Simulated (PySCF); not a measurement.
**Contact densities in SMILES C[O][Sn][O]C, C2H6O2Sn**

Geometry:
```json
{"atom": "Sn1", "x (Å)": "0.011", "y (Å)": "0.812", "z (Å)": "-2.160"}
{"atom": "O2", "x (Å)": "1.567", "y (Å)": "0.342", "z (Å)": "-1.005"}
{"atom": "C3", "x (Å)": "1.888", "y (Å)": "-0.159", "z (Å)": "0.248"}
{"atom": "H4", "x (Å)": "2.235", "y (Å)": "-1.209", "z (Å)": "0.181"}
{"atom": "H5", "x (Å)": "1.049", "y (Å)": "-0.138", "z (Å)": "0.969"}
{"atom": "H6", "x (Å)": "2.716", "y (Å)": "0.423", "z (Å)": "0.694"}
{"atom": "O7", "x (Å)": "-1.584", "y (Å)": "0.443", "z (Å)": "-1.017"}
{"atom": "C8", "x (Å)": "-1.870", "y (Å)": "-0.043", "z (Å)": "0.252"}
{"atom": "H9", "x (Å)": "-2.651", "y (Å)": "0.575", "z (Å)": "0.732"}
{"atom": "H10", "x (Å)": "-1.000", "y (Å)": "-0.056", "z (Å)": "0.934"}
{"atom": "H11", "x (Å)": "-2.263", "y (Å)": "-1.077", "z (Å)": "0.204"}
```

Calculated values (PySCF integrals, density fitting): densities at the nuclei, PBE0/pcSseg-1 (x2c-TZVPall-2c with s functions decontracted on Sn), spin–orbit X2C-1e with SNSO screening, no solvent, finite nuclei, structure from PBE0-D3(BJ)/def2-SVP.

The absolute density hangs on the tight functions of the basis by several per cent; differences between compounds at one level are what counts.

Q: Mössbauer isomer shifts follow the change of the electron density at the nucleus. How does it differ from a standard at the same level?

A: Sn1: +17.9 bohr⁻³ against SnMe4, on a total of 173272 (Mulliken charge +0.80; without picture change the total would be 2.06 times as large).

The PySCF run behind this (11 atoms in its input) needed 1.8 min on one thread of Arm Neoverse V2, with a peak memory of 1.3 GiB. The host was shared, so the time is rough.
